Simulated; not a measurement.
Molecular dynamics of C

The input (input.yaml):

```yaml
crystal:
  lattice:
    - [9.864, 0.0, 0.0]
    - [-4.932, 8.542475, 0.0]
    - [0.0, 0.0, 11.0]
  atoms:
    - { symbol: C, position: [0.0, 0.0, 0.0909091] }
    - { symbol: C, position: [0.16666667, 0.08333333, 0.0909091] }
    - { symbol: C, position: [-1.0e-08, 0.24999999, 0.0909091] }
    - { symbol: C, position: [0.16666666, 0.33333333, 0.0909091] }
    - { symbol: C, position: [-1.0e-08, 0.49999999, 0.0909091] }
    - { symbol: C, position: [0.16666666, 0.58333332, 0.0909091] }
    - { symbol: C, position: [-2.0e-08, 0.74999998, 0.0909091] }
    - { symbol: C, position: [0.16666665, 0.83333331, 0.0909091] }
    - { symbol: C, position: [0.25000001, 0.0, 0.0909091] }
    - { symbol: C, position: [0.41666667, 0.08333333, 0.0909091] }
    - { symbol: C, position: [0.25, 0.24999999, 0.0909091] }
    - { symbol: C, position: [0.41666667, 0.33333333, 0.0909091] }
    - { symbol: C, position: [0.24999999, 0.49999999, 0.0909091] }
    - { symbol: C, position: [0.41666666, 0.58333332, 0.0909091] }
    - { symbol: C, position: [0.24999999, 0.74999998, 0.0909091] }
    - { symbol: C, position: [0.41666666, 0.83333331, 0.0909091] }
    - { symbol: C, position: [0.50000001, 0.0, 0.0909091] }
    - { symbol: C, position: [0.66666668, 0.08333333, 0.0909091] }
    - { symbol: C, position: [0.50000001, 0.24999999, 0.0909091] }
    - { symbol: C, position: [0.66666667, 0.33333333, 0.0909091] }
    - { symbol: C, position: [0.5, 0.49999999, 0.0909091] }
    - { symbol: C, position: [0.66666667, 0.58333332, 0.0909091] }
    - { symbol: C, position: [0.49999999, 0.74999998, 0.0909091] }
    - { symbol: C, position: [0.66666666, 0.83333331, 0.0909091] }
    - { symbol: C, position: [0.75000002, 0.0, 0.0909091] }
    - { symbol: C, position: [0.91666669, 0.08333333, 0.0909091] }
    - { symbol: C, position: [0.75000001, 0.24999999, 0.0909091] }
    - { symbol: C, position: [0.91666668, 0.33333333, 0.0909091] }
    - { symbol: C, position: [0.75000001, 0.49999999, 0.0909091] }
    - { symbol: C, position: [0.91666667, 0.58333332, 0.0909091] }
    - { symbol: C, position: [0.75, 0.74999998, 0.0909091] }
    - { symbol: C, position: [0.91666667, 0.83333331, 0.0909091] }
basis:
  ecutwfc: 420.0
kpoints:
  mp_grid: { grid: [1, 1, 1] }
hamiltonian:
  xc: pbe
scf:
  occupations: { method: fermi_dirac, width: 0.02 }
  lower_state_search: "off"
md:
  timestep: 1.5
  n_steps: 70
  ensemble: nvt_langevin
  temperature: 300.0
  initial_velocities: maxwell_boltzmann
  seed: 127129
  friction: 0.02
```

Run as:

```bash
$ dft run input.yaml --threads 1 --pin off --max-ram 3072MiB --backend cpu --events-out ev --progress --plain --runs-dir out
```

It starts from a relaxed structure.

Output, in part (step lines):

```
md step     0: t =     0.00 fs  T =   290.6 K  F+E_penalty+E_count = -8030.67836982 eV  E_kin = 1.202118 eV  (7 SCF iters)
md step     1: t =     1.50 fs  T =   256.8 K  F+E_penalty+E_count = -8030.56265925 eV  E_kin = 1.062198 eV  (8 SCF iters)
md step     2: t =     3.00 fs  T =   209.0 K  F+E_penalty+E_count = -8030.27937444 eV  E_kin = 0.864465 eV  (7 SCF iters)
md step     3: t =     4.50 fs  T =   140.8 K  F+E_penalty+E_count = -8029.98616993 eV  E_kin = 0.582515 eV  (7 SCF iters)
md step     4: t =     6.00 fs  T =   122.7 K  F+E_penalty+E_count = -8029.83865914 eV  E_kin = 0.507484 eV  (7 SCF iters)
md step     5: t =     7.50 fs  T =   132.6 K  F+E_penalty+E_count = -8029.85603722 eV  E_kin = 0.548341 eV  (6 SCF iters)
md step     6: t =     9.00 fs  T =   161.0 K  F+E_penalty+E_count = -8029.96468483 eV  E_kin = 0.665949 eV  (6 SCF iters)
md step     7: t =    10.50 fs  T =   180.5 K  F+E_penalty+E_count = -8030.04403473 eV  E_kin = 0.746458 eV  (6 SCF iters)
[... lines left out ...]
md step    70: t =   105.00 fs  T =   263.7 K  F+E_penalty+E_count = -8029.44400099 eV  E_kin = 1.090857 eV  (7 SCF iters)
```

The steps, from the saved trajectory:

```tsv
time (fs)	T (K)	potential energy less start (eV)
0.0	291	0.000
3.0	209	0.399
6.0	123	0.840
9.0	161	0.714
12.0	159	0.642
15.0	162	0.794
18.0	179	0.760
21.0	213	0.621
24.0	193	0.772
27.0	147	0.995
30.0	172	0.929
33.0	214	0.773
36.0	233	0.720
39.0	243	0.698
42.0	220	0.827
45.0	214	0.970
48.0	231	0.996
51.0	232	0.974
54.0	242	0.965
57.0	228	1.069
60.0	264	0.985
63.0	271	0.934
66.0	213	1.118
69.0	219	1.147
72.0	271	0.918
75.0	284	0.912
78.0	253	1.110
81.0	264	0.986
84.0	345	0.740
87.0	290	0.966
90.0	212	1.260
93.0	232	1.212
96.0	297	1.011
99.0	283	1.109
102.0	253	1.323
105.0	264	1.234
```

The run went to its last step. The mean temperature of the second half is 14 % below the set value. A run of 0.1 ps of so small a system gives no equilibrium averages. Limits of this set-up: coarse k mesh, slab without dipole correction.

Mean squared displacements from the first frame to the last, about the centre of mass: C 0.00 Å².

Last frame:

```xyz
32
Lattice="9.8640 0.0000 0.0000 -4.9320 8.5425 0.0000 0.0000 0.0000 11.0000" Properties=species:S:1:pos:R:3
C -0.061 0.093 0.990
C 1.173 0.812 0.964
C -1.303 2.187 0.969
C -0.078 2.931 0.972
C -2.550 4.298 0.965
C -1.283 4.999 0.915
C -3.799 6.459 0.971
C -2.516 7.154 0.991
C 2.384 0.006 1.075
C 3.618 0.755 1.076
C 1.183 2.209 0.979
C 2.379 2.921 0.969
C -0.075 4.298 0.951
C 1.187 5.049 0.961
C -1.252 6.436 0.941
C -0.074 7.172 0.895
C 4.846 0.036 0.984
C 6.070 0.752 1.036
C 3.625 2.161 0.984
C 4.855 2.873 1.036
C 2.488 4.337 0.984
C 3.718 5.040 0.878
C 1.152 6.459 0.930
C 2.382 7.157 0.950
C 7.318 0.080 0.899
C 8.554 0.781 0.912
C 6.113 2.181 1.025
C 7.293 2.917 1.012
C 4.865 4.310 1.003
C 6.100 4.995 0.946
C 3.611 6.460 0.974
C 4.833 7.212 0.904
```

Time of the run: 8.3 min on 1 thread of AMD EPYC 7R43 64-Core Processor (Zen 3), with other jobs on the host, peak memory 0.77 GiB.
